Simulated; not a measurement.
Reaction (substitution at a C–O bond): `CCOc1ccccc1` + CH₃SH → `CSc1ccccc1` + `CCO`

Calculated with an electronic-structure code (gas phase, PBE0-D4/def2-TZVP geometries, no zero-point term in ΔE). CCSD(T)/CBS adds triple-zeta CCSD(T) − MP2 to the extrapolated MP2 energy (def2 sets, frozen cores). This one scheme is used for every species. DFT in def2-TZVPP. B3LYP here is the variant with VWN-RPA as its local correlation; programs differ in this. Each species was taken in one conformer, which may not be the lowest.

| level | ΔE (kcal/mol) | difference from CCSD(T)/CBS |
| --- | --- | --- |
| PBE-D4 | -3.8 | 0.5 |
| r2SCAN-D4 | -2.9 | 1.4 |
| PBE0-D4 | -3.5 | 0.8 |
| ωB97X-V | -2.0 | 2.3 |
| B2PLYP | -3.0 | 1.3 |
| r2SCAN | -2.9 | 1.4 |
| PBE0 | -2.9 | 1.4 |
| B3LYP | -1.8 | 2.5 |
| SCS-MP2/def2-TZVPP | -4.4 | -0.1 |
| CCSD/def2-TZVPP | -2.5 | 1.8 |
| CCSD(T)/def2-TZVPP | -3.1 | 1.2 |
| HF/def2-QZVPP | 0.3 | 4.6 |
| MP2/def2-QZVPP | -6.4 | -2.1 |
| HF/CBS(def2) | 0.3 | 4.6 |
| MP2/CBS(def2) | -6.9 | -2.6 |
| CCSD/CBS(def2) | -3.6 | 0.7 |
| CCSD(T)/CBS | -4.3 | 0 |

Largest T1 diagnostic among the species: 0.011.

In def2-TZVPP, CCSD(T) changes the Hartree–Fock value by −3.4 kcal/mol (the triples alone add −0.7 kcal/mol) and MP2 changes it by −6.0 kcal/mol. The D4 term adds −1.1 kcal/mol with B3LYP and −0.5 kcal/mol with PBE0; it sums over pairs of atoms, weighted by their polarisabilities, and B3LYP, whose exchange is more repulsive, gets the larger term.

CCSD(T)/CBS has its own doubt, a few kJ/mol and more with outer-core shells, so smaller differences from it don't rank the levels.

Wall times of runs on species here (6 to 19 atoms): PBE0-D4/def2-TZVPP single point (4 runs), 0.35 to 9 s each on 2 to 4 threads, plus one NVIDIA H100 GPU for 2 of the runs; PBE0-D4/def2-TZVP vibrational analysis (2 runs), 7.5 to 63 s each on 2 to 4 threads. They ran on AMD EPYC 7R13 or Intel Xeon 6975P-C (where recorded). Some hosts and some GPUs were shared, so the times are rough. The program was a development build.
